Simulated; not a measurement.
Values are calculated unless marked as measured or tabulated.
Polarisability of the neptunium ion Np2+, [Rn] 5f5, at imaginary frequency. Level of theory: scalar-relativistic Kohn-Sham, PBE, spin-polarised, spherical densities, finite nucleus; open shells are filled with parallel spins first (spin-orbit coupling, left out, can overturn this in heavy ions); Fermi nuclear charge, rms radius 5.7436 fm (a radial shooting solver on a logarithmic mesh with Libxc functionals). Response by self-consistent Sternheimer equations with the Hartree and adiabatic LDA kernel, the relativistic mass of each level held fixed and spin-orbit coupling left out.

w (hartree)  alpha1(iw) (bohr^3)
0.00266                    19.80
0.0143                     19.53
0.0360                     18.27
0.0697                     15.79
0.118                      13.25
0.186                      11.48
0.280                      10.25
0.413                      9.119
0.605                      7.766
0.892                      6.088
1.35                       4.242
2.12                       2.555
3.59                       1.284
6.94                      0.4858
17.5                      0.1102

Static values: alpha1 = 19.81 bohr^3 (2.936 angstrom^3; uncoupled 58.35).

Time and hardware: the calculation behind this needed 2.4 s on one thread (processor not recorded).
